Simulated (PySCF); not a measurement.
Question: Write Cartesian coordinates for `[O+]#[C-]->[Ag+](<-[C-]#[O+])<-[C-]#[O+]` ([Ag(CO)3]+) as optimised with PBE0-D3(BJ)/def2-SVP. (Charge +1 and singlet state.)

Answer: 
```xyz
7
C3AgO3 angstrom
Ag    -0.019   -0.001   -0.002
C      2.167    0.023   -0.007
O      3.287    0.039   -0.012
C     -1.110    1.891   -0.005
O     -1.660    2.866   -0.005
C     -1.069   -1.916    0.010
O     -1.596   -2.903    0.020
```

Any rigid rotation of these coordinates is as good. Atoms count from 1 in this order. All 3 C–O bonds measure 1.119 Å. The 7 heavy atoms lie in one plane (0.002 Å rms). Ag1 (silver bonded to 3 C) is planar (angles 121.3°, 119.4° and 119.3°, sum 360.0°, 0.00 Å off the plane of its three neighbours). All 3 Ag–C bonds measure 2.183 to 2.187 Å.

Bonds between heavy atoms (Å): Ag1–C2 2.187, Ag1–C4 2.184, Ag1–C6 2.183, C2–O3 1.119, C4–O5 1.119, C6–O7 1.119.

The calculation used PBE0-D3(BJ)/def2-SVP geometry optimisation, gas phase, def2 core potentials past Kr in PySCF 2.14.0.

No frequency check.

Timing: the PBE0-D3(BJ)/def2-SVP geometry optimisation behind this (7 atoms in its input) needed 39 s (wall time) on one thread (processor not recorded).
